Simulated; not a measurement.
Values are calculated unless marked as measured or tabulated.
Effect of the nuclear size on the californium ion Cf24+, [Xe] 4f14 5d6. Code: a radial shooting solver on a logarithmic mesh with Libxc functionals. Model: Dirac Kohn-Sham, exchange-only LDA, spin-unpolarised, spherical densities, finite nucleus; open shells fill j = l - 1/2 first; Fermi nuclear charge, rms radius 5.84 fm. The rms radius is varied about that value; shifts are against it.

| rms radius (fm) | total energy shift (eV) | density at nucleus (e/bohr^3) | 1s1/2 shift (meV) | 2s1/2 shift (meV) | 5s1/2 shift (meV) | 5p1/2 shift (meV) | 5d5/2 shift (meV) | 6s1/2 (empty) shift (meV) | 6p1/2 (empty) shift (meV) |
|---|---|---|---|---|---|---|---|---|---|
| 5.0546 | -165 | 1.125e+07 | -62600 | -11300 | -219 | -18.8 | 8.49 | -83.4 | -7.77 |
| 5.4403 | -85.3 | 1.072e+07 | -32400 | -5830 | -113 | -9.76 | 4.39 | -43.1 | -4.03 |
| 5.8435 | 0 | 1.023e+07 | 0.000 | 0.000 | 0.000 | 0.000 | 0.000 | 0.000 | 0.000 |
| 6.4045 | 122 | 9.628e+06 | 46400 | 8340 | 162 | 14.0 | -6.29 | 61.7 | 5.79 |
| 6.8486 | 221 | 9.211e+06 | 84100 | 15100 | 294 | 25.5 | -11.4 | 112 | 10.5 |

Slopes of the eigenvalues against <r^2> in GHz/fm^2, as finite differences over the two radii next to the reference (eigenvalue slopes, not the field-shift constants of lines): 1s1/2 1670000, 2s1/2 300000, 5s1/2 5830, 5p1/2 504, 5d5/2 -226, 6s1/2 (empty) 2220, 6p1/2 (empty) 208.

Timing: 5 timed runs behind this took 0.12 to 0.14 s of wall time each (median 0.12 s), on one thread (processor not recorded).
